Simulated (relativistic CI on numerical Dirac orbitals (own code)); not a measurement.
## What each ingredient does to the levels of U LXVIII

Base calculation: Dirac-Coulomb-Breit CI, KLI orbitals optimised for each configuration, model QED (radiative potential, 1s self-energy scaled to tabulated hydrogen-like ionisation energies), unscaled Slater integrals.

CI space (outside the closed core [Ne]): 3s2.3p6.3d7, 3s2.3p5.3d8, 3s2.3p4.3d9, 3s.3p6.3d8, 3p6.3d9, 3s.3p5.3d9, 3s2.3p6.3d6.4s, 3s2.3p6.3d6.4p, 3s2.3p4.3d8.4s, 3s2.3p6.3d6.4d, 3s2.3p4.3d8.4p, 3s2.3p5.3d7.4s, 3s2.3p6.3d6.4f, 3s2.3p4.3d8.4d, 3s2.3p5.3d7.4p, 3s.3p5.3d8.4s, 3s2.3p6.3d5.4s2, 3s.3p5.3d8.4p, 3s2.3p5.3d7.4d, 3s2.3p6.3d5.4s.4p, 3s.3p6.3d7.4s, 3s2.3p5.3d7.4f, 3s.3p5.3d8.4d, 3s2.3p6.3d6.5s, 3p6.3d8.4s, 3s2.3p6.3d5.4s.4d, 3s2.3p5.3d6.4s2, 3s2.3p6.3d6.5p, 3s.3p6.3d7.4p, 3p6.3d8.4p, 3s2.3p6.3d6.5d, 3s2.3p6.3d6.5f, 3s.3p6.3d6.4s2, 3s2.3p5.3d7.5s. Levels of other configurations are missing.

Variants: (1) configuration mixing switched off. Shifts of the energy above 3s2.3p6.3d7 4F_9/2, in eV, for the lowest level and the first level of each name with at least 55 % of one term (blank where a level changes its place among those of its configuration and J or its character, or is not in the variant):

```tsv
Level	Base	Δ(1)
3s2.3p6.3d7 4F_9/2	0.000	0.000
3s2.3p6.3d7 4F_7/2	190.593	-0.160
3s2.3p6.3d7 2H_11/2	208.942	-0.330
3s2.3p6.3d7 2F_7/2	220.289	+0.392
3s2.3p6.3d7 2F_5/2	225.285	+0.589
3s2.3p6.3d7 2D_3/2	251.275	+1.596
3s2.3p6.3d7 4F_5/2	389.992	+0.011
3s2.3p6.3d7 2H_9/2	400.757	-0.253
3s2.3p5.3d8 4G°_11/2	652.280	-1.634
3s2.3p5.3d8 2D°_5/2	668.173	-0.826
3s2.3p5.3d8 4F°_9/2	677.303	-0.847
3s2.3p5.3d8 2P°_3/2	714.281	-0.094
3s2.3p5.3d8 4G°_9/2	853.102	-1.500
3s2.3p5.3d8 2H°_11/2	879.594	-1.466
```

At this charge energies of transitions that change n are usually good to better than 1 %, and those within a shell (Δn = 0) to a few per cent.

Ionisation energy from one configuration of each of the two ions, the ground ones as tabulated or assumed: base 7912.44 eV. The NIST ASD value (theoretical) is 7910 ± 40 eV.

LS names give the leading component of a level, which can be under half, so a name can repeat, a term be missing and a line seem to break the LS rules.

Time and hardware: of two timed runs behind this, the shorter needed 11 s of wall time and the longer 12 s, on one thread (processor not recorded).
